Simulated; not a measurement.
Reactions of `[SiH3][CH2][GeH2][Cl]`.

Calculated with an electronic-structure code (gas phase, PBE0-D4/def2-TZVP geometries, no zero-point term in ΔE). CBS: MP2 limit from def2 TZ/QZ plus the TZ coupled-cluster correction, frozen cores. This one scheme is used for every species. Double bonds are as drawn, so ΔE can hold a change between cis and trans. DFT in def2-TZVPP. For Ge outer-core shells are correlated without core-valence functions, which leaves a few kJ/mol of doubt a bond. Scalar relativity is left out up to krypton. Each species was taken in one conformer, which may not be the lowest.

```json
{"reaction": "`[SiH3][CH2][GeH2][Cl]` + NH₃ → `[NH2][GeH2][Cl]` + `C[SiH3]`", "r2SCAN-D4 (kJ/mol)": "-22"}
{"reaction": "`[SiH3][CH2][GeH2][Cl]` + `N=CS` → `S/C=[N]/[GeH2][Cl]` + `C[SiH3]`", "r2SCAN-D4 (kJ/mol)": "-19"}
{"reaction": "`[SiH3][CH2][GeH2][Cl]` + `OB(O)O` → `OB(O)O[SiH3]` + `[CH3][GeH2][Cl]`", "r2SCAN-D4 (kJ/mol)": "-87"}
{"reaction": "`[SiH3][CH2][GeH2][Cl]` + `CN([SiH2]Cl)[SiH2]Cl` → `C[N]([SiH2]Cl)[GeH2][Cl]` + `[SiH3]C[SiH2]Cl`", "r2SCAN-D4 (kJ/mol)": "31"}
{"reaction": "`[SiH3][CH2][GeH2][Cl]` + `B/C=C/O` → `B/C=C/O[SiH3]` + `[CH3][GeH2][Cl]`", "r2SCAN-D4 (kJ/mol)": "-68"}
{"reaction": "`[SiH3][CH2][GeH2][Cl]` + `BC#C` → `C#[C][GeH2][Cl]` + `BC[SiH3]`", "r2SCAN-D4 (kJ/mol)": "22"}
{"reaction": "`[SiH3][CH2][GeH2][Cl]` + `[AlH3]` → `[AlH2][SiH3]` + `[CH3][GeH2][Cl]`", "r2SCAN-D4 (kJ/mol)": "-12"}
{"reaction": "`[SiH3][CH2][GeH2][Cl]` + `NCB(O)O` → `[OH][GeH2][CH2][SiH3]` + `NCB(O)Cl`", "r2SCAN-D4 (kJ/mol)": "110"}
{"reaction": "`[SiH3][CH2][GeH2][Cl]` + `[CH3][AlH][OH]` → `[CH3][AlH][O]C[SiH3]` + `[Cl][GeH3]`", "r2SCAN-D4 (kJ/mol)": "113"}
{"reaction": "`[SiH3][CH2][GeH2][Cl]` + `C#COC` → `C[O][GeH2][Cl]` + `C#CC[SiH3]`", "r2SCAN-D4 (kJ/mol)": "-82"}
```

Question: Give the CCSD(T)/CBS values in the same order. (Estimate.)

Answer: the program gave: -14, -12, -86, 34, -70, 20, -4, 109, 123, -87 kJ/mol.

Largest T1 diagnostic: 0.014, for `BC#C`.

Wall times of runs on species here (4 to 14 atoms): PBE0-D4/def2-TZVPP single point (28 runs), 0.35 to 5.5 s each on 2 to 4 threads, plus one NVIDIA H100 GPU for 2 of the runs; PBE0-D4/def2-TZVP vibrational analysis (16 runs), 6 s to 3.5 min each on 2 to 4 threads. They ran on various AMD EPYC and Arm Neoverse processors (where recorded). Some hosts and some GPUs were shared, and the program was a development build.
